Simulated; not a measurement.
Results of a calculation; reference values are marked as such.
The einsteinium ion Es2+ inside a hard spherical wall (all orbitals vanish at R), configuration held at [Rn] 5f11 and not refilled when levels cross. Code: a radial shooting solver on a logarithmic mesh with Libxc functionals. Model: scalar-relativistic Kohn-Sham, PBE, spin-polarised, spherical densities, point nucleus; open shells are filled with parallel spins first (spin-orbit coupling, left out, can overturn this in heavy ions). Eigenvalues in eV for spin up, with the zero of energy where the potential of the charges vanishes at infinity; a dash marks a level that is unbound or too diffuse for the functional's potential to be trusted. A positive occupied level is held by the wall or, in an anion where self-interaction has pushed it up, behind a barrier. The pressure on the wall is -dE/dV.

[
 {"R (bohr)": "free", "E (hartree)": "-33830.3698", "kinetic (hartree)": "41331.811", "e(5d)": "-146.74", "e(6s)": "-73.488", "e(6p)": "-39.557", "e(5f)": "-19.796", "e(7s, empty)": "-15.687", "e(6d, empty)": "-13.267", "pressure (GPa)": "0"},
 {"R (bohr)": "20", "E (hartree)": "-33830.3698", "kinetic (hartree)": "41331.811", "e(5d)": "-146.74", "e(6s)": "-73.488", "e(6p)": "-39.557", "e(5f)": "-19.796", "e(7s, empty)": "-15.687", "e(6d, empty)": "-13.267", "pressure (GPa)": "< 0.0001"},
 {"R (bohr)": "15", "E (hartree)": "-33830.3698", "kinetic (hartree)": "41331.811", "e(5d)": "-146.74", "e(6s)": "-73.488", "e(6p)": "-39.557", "e(5f)": "-19.796", "e(7s, empty)": "-15.687", "e(6d, empty)": "-13.267", "pressure (GPa)": "< 0.0001"},
 {"R (bohr)": "12", "E (hartree)": "-33830.3698", "kinetic (hartree)": "41331.811", "e(5d)": "-146.74", "e(6s)": "-73.488", "e(6p)": "-39.557", "e(5f)": "-19.796", "e(7s, empty)": "-15.687", "e(6d, empty)": "-13.267", "pressure (GPa)": "< 0.0001"},
 {"R (bohr)": "8", "E (hartree)": "-33830.3698", "kinetic (hartree)": "41331.811", "e(5d)": "-146.74", "e(6s)": "-73.487", "e(6p)": "-39.556", "e(5f)": "-19.795", "e(7s, empty)": "-15.666", "e(6d, empty)": "-13.256", "pressure (GPa)": "0.000746"},
 {"R (bohr)": "6", "E (hartree)": "-33830.3691", "kinetic (hartree)": "41331.818", "e(5d)": "-146.70", "e(6s)": "-73.454", "e(6p)": "-39.528", "e(5f)": "-19.758", "e(7s, empty)": "-15.240", "e(6d, empty)": "-13.054", "pressure (GPa)": "0.0942"},
 {"R (bohr)": "5", "E (hartree)": "-33830.3637", "kinetic (hartree)": "41331.869", "e(5d)": "-146.50", "e(6s)": "-73.286", "e(6p)": "-39.381", "e(5f)": "-19.572", "e(7s, empty)": "-13.868", "e(6d, empty)": "-12.423", "pressure (GPa)": "1.31"},
 {"R (bohr)": "3.5", "E (hartree)": "-33830.1515", "kinetic (hartree)": "41333.454", "e(5d)": "-143.28", "e(6s)": "-70.721", "e(6p)": "-36.826", "e(5f)": "-16.618", "e(7s, empty)": "-0.898", "e(6d, empty)": "-6.361", "pressure (GPa)": "103"},
 {"R (bohr)": "3", "E (hartree)": "-33829.6036", "kinetic (hartree)": "41336.907", "e(5d)": "-138.46", "e(6s)": "-66.923", "e(6p)": "-32.510", "e(5f)": "-12.150", "e(7s, empty)": "15.781", "e(6d, empty)": "1.583", "pressure (GPa)": "507"},
 {"R (bohr)": "2", "E (hartree)": "-33819.0983", "kinetic (hartree)": "41387.230", "e(5d)": "-100.30", "e(6s)": "-30.327", "e(6p)": "15.697", "e(5f)": "25.990", "e(7s, empty)": "159.35", "e(6d, empty)": "74.132", "pressure (GPa)": "19100"}
]

Run times: 10 timed runs behind this needed 0.31 to 0.42 s of wall time each (median 0.39 s), on one thread (processor not recorded).
